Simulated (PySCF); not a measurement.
At⁶⁶⁺: fine-structure interval

At⁶⁶⁺ [Ar] 3d1 [3d3/2^1, M_J = 3/2] → At⁶⁶⁺ [Ar] 3d1 [3d5/2^1, M_J = 5/2], as a difference of total energies. Computed with PySCF 2.14 in an even-tempered Gaussian basis (15 s from 23 bohr⁻², ratio 2.8; 13 p from 29 bohr⁻², ratio 2.8; 8 d from 29 bohr⁻², ratio 2.8; 3 f from 90 bohr⁻², ratio 3), with the two-component X2C-1e Hamiltonian. Correlated levels: [Ne] frozen; the 76 highest virtual spinors dropped. "Screened" scales the spin-orbit matrix elements by Boettger's factors to mimic the two-electron term; Breit and QED terms are absent.

| method | fine-structure interval (cm⁻¹) |
| --- | --- |
| GHF (screened spin-orbit) | 1198900 |
| GMP2 (screened spin-orbit) | 1200000 |
| GHF (bare spin-orbit) | 1361000 |
